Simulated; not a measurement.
A set of 12 reactions (group exchange), with CCSD(T)/CBS values in kJ/mol:

```tsv
reaction	ΔE
`F[CH2][GaH][F]` + `FCCl` → `[F][GaH][Cl]` + `FCCF`	-180.6
`[CH3][AlH][SH]` + `CNCSS` → `[CH3][Al]([SH])[SH]` + `CNCS`	-126.6
`CC[O][GaH2]` + `N=C=CCF` → `N=C=[CH][GaH2]` + `CCOCF`	15.6
`N[Si@H](F)S[Si@@H](N)Cl` + `N[SiH3]` → `N[SiH2][SiH](N)Cl` + `N[SiH](F)S`	70.9
`N[Si](O)(Cl)Br` + `CC(C)C=O` → `C[Si](O)(Cl)Br` + `CC(N)C=O`	82.8
`[SiH3][SiH]1CO[SiH2]1` + `C#CC=C` → `C#CC(=C)[SiH3]` + `C1O[SiH2][SiH2]1`	8.3
`NC[SiH3]` + `CNBCBr` → `[SiH3]BCBr` + `CNCN`	178.3
`O[SiH](F)[SiH2][SiH3]` + `N[SiH3]` → `N[SiH2][SiH2][SiH3]` + `O[SiH2]F`	-8.7
`C[O][GeH2][SeH]` + `B1O[SiH2]1` → `[SeH][SiH]1BO1` + `C[O][GeH3]`	-0.8
`C[Se][SiH3]` + `CSBCl` → `[SiH3][Se]BCl` + `CSC`	10.7
`C[BH][GeH2][F]` + `OCF` → `O[CH](F)[GeH2][F]` + `BC`	31.9
`FB(Cl)Br` + SiH₄ → `FB([SiH3])Br` + HCl	93.7
```

Isolated molecules relaxed with PBE0-D4/def2-TZVP; ΔE leaves out vibrations. CCSD(T)/CBS is the MP2 limit (def2-TZVPP, def2-QZVPP) plus CCSD(T) − MP2 in def2-TZVPP, frozen cores. This one scheme is used for every species. Functionals use def2-TZVPP. For Br, Ga, Ge, Se outer-core shells are correlated without core-valence functions, which leaves a few kJ/mol of doubt a bond. Scalar relativity is left out up to krypton. Each species was taken in one conformer, which may not be the lowest. Close contacts that the SMILES don't draw, and that count in the energies: Br···B 2.29 Å in `[SiH3]BCBr`.

(1) Give the mean, mean absolute and largest difference (level minus CCSD(T)/CBS, kJ/mol) for: PBE-D4, r2SCAN-D4, PBE0-D4, ωB97X-V, ωB97M-V, r2SCAN, PBE0, MP2/def2-TZVPP, SCS-MP2/def2-TZVPP, CCSD(T)/def2-TZVPP, HF/def2-QZVPP, SCS-MP2/def2-QZVPP, HF/CBS(def2), CCSD/CBS(def2). (An estimate is asked.)

The largest T1 diagnostic in the set is 0.017, for `B1O[SiH2]1` (customary mark 0.02).

CCSD(T)/CBS is a level of theory with its own doubt, and the functionals carry their triple-zeta basis error, so these figures describe this set and don't rank the functionals.

## Answers

(1) The program gave:
```csv
level,mean,mean absolute,largest
PBE-D4,1.0,8.1,18.8
r2SCAN-D4,0.8,3.3,7.8
PBE0-D4,0.0,4.5,9.3
ωB97X-V,0.0,2.3,4.3
ωB97M-V,0.9,3.2,6.9
r2SCAN,0.6,3.4,7.1
PBE0,-0.6,5.0,-10.8
MP2/def2-TZVPP,0.1,4.5,11.4
SCS-MP2/def2-TZVPP,0.3,4.1,10.0
CCSD(T)/def2-TZVPP,-0.6,1.8,-3.6
HF/def2-QZVPP,-1.3,7.7,-27.0
SCS-MP2/def2-QZVPP,0.6,3.7,8.5
HF/CBS(def2),-1.3,7.7,-27.0
CCSD/CBS(def2),-0.2,1.3,3.8
```

Wall times of runs on species here (2 to 13 atoms): PBE-D4/def2-TZVPP single point (47 runs), 0.25 to 11 s each on 2 to 4 threads, plus one NVIDIA H100 GPU for one of the runs; wB97X-V/def2-TZVPP single point (47 runs), 0.6 to 18 s each on 2 to 4 threads, plus one NVIDIA H100 GPU for one of the runs; MP2/def2-QZVPP single point (40 runs), 3.8 to 52 s each on 2 to 4 threads, plus one NVIDIA H100 GPU for 3 of the runs; PBE0-D4/def2-TZVP vibrational analysis (36 runs), 1.5 s to 5.1 min each on 2 to 4 threads, plus one NVIDIA H100 GPU for one of the runs. They ran on various AMD EPYC, Arm Neoverse and Intel Xeon processors (where recorded). Some hosts and some GPUs were shared, so the times are rough. The program was a development build.
